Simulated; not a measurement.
Task: Predict a relaxed structure of GaEt2Br (C₄H₁₀BrGa), charge 0, singlet, at r2SCAN-D4/def2-SVP.

Result: 
```xyz
16

Ga    0.092    0.124   -0.078
C    -1.100    0.762    1.354
C    -0.914    2.216    1.786
H    -0.975    0.069    2.207
H    -2.131    0.585    0.992
H    -1.631    2.499    2.576
H     0.100    2.399    2.178
H    -1.054    2.912    0.943
C     0.349   -1.686   -0.810
C     1.266   -1.796   -2.027
H    -0.659   -2.086   -1.028
H     0.724   -2.304    0.028
H     1.370   -2.841   -2.363
H     0.884   -1.210   -2.878
H     2.275   -1.413   -1.811
Br    1.405    1.770   -1.067
```
 This is one stationary point.

The r2SCAN-D4/def2-SVP relaxation behind this (16 atoms in its input) took 73 s on 2 threads of AMD EPYC 7R13. The host was shared with other jobs. The program was a development build.
